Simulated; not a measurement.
Reactions of BFH4O2Si (`OB(O)[SiH2]F`).

Calculated with an electronic-structure code (gas phase, PBE0-D4/def2-TZVP geometries, no zero-point term in ΔE). CBS: MP2 limit from def2 TZ/QZ plus the TZ coupled-cluster correction, frozen cores. This one scheme is used for every species. DFT in def2-TZVPP. Elements past krypton have def2 core potentials. For Te outer-core shells are correlated without core-valence functions, which leaves a few kJ/mol of doubt a bond. One conformer a species, not always the lowest.

```
                                                      reaction  CCSD(T)/CBS(def2) (kJ/mol)
                   `OB(O)[SiH2]F` + NH₃ → `NB(O)[SiH2]F` + H₂O                           ?
               `OB(O)[SiH2]F` + `CCS` → `CCSB(O)O` + `F[SiH3]`                         -92
                   `OB(O)[SiH2]F` + CH₄ → `C[SiH2]B(O)O` + H–F                         135
                             `OB(O)[SiH2]F` → `OBO` + `F[SiH]`                         170
                     `OB(O)[SiH2]F` + H₂ → `OB(O)[SiH3]` + H–F                         111
         `OB(O)[SiH2]F` + `O[SiH3]` → `O[SiH2][SiH2]F` + `OBO`                         -17
                          `OB(O)[SiH2]F` → `OB(O)F` + `[SiH2]`                           ?
`OB(O)[SiH2]F` + `[SiH3][TeH]` → `OB(O)[Te][SiH3]` + `F[SiH3]`                         -71
```

Question: Fill in the missing values. (An estimate is asked.)

Answer: The calculation gave: `OB(O)[SiH2]F` + NH₃ → `NB(O)[SiH2]F` + H₂O: +12.4 kJ/mol; `OB(O)[SiH2]F` → `OB(O)F` + `[SiH2]`: +195.9 kJ/mol.

Largest T1 diagnostic: 0.015, for `F[SiH]`.

Wall times of runs on species here (2 to 13 atoms): PBE0-D4/def2-TZVPP single point (20 runs), 0.05 to 7.5 s each on 2 to 4 threads, plus one NVIDIA H100 GPU for one of the runs; CCSD(T)/def2-TZVPP single point (20 runs), 0.1 s to 3.6 min each on 2 to 4 threads, plus one NVIDIA H100 GPU for 2 of the runs. They ran on various AMD EPYC, Arm Neoverse and Intel Xeon processors (where recorded). Some hosts and some GPUs were shared, so the times are rough. The program was a development build.
